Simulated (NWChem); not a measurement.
```
            SMILES  formula  geometry optimised at
-  ---------------  -------  ---------------------
A  [OH2]->[Ag][Cl]  AgH2OCl          PBE0/def2-SVP
B           [InH3]     InH3    PBE-D3(BJ)/def2-SVP
C     [CH3][Cd][I]   CH3CdI          PBE0/def2-SVP
D             COBS   CH5BOS          PBE0/def2-SVP
```

**Question.** Rank by dipole moment, lowest first, as NWChem gives it at B3LYP/def2-SVP; def2 core potentials past Kr. Flexible species stand in one conformer each, which need not be the lowest.

**Answer.** B (0.00 D), D (0.81 D), C (2.70 D), A (8.41 D)
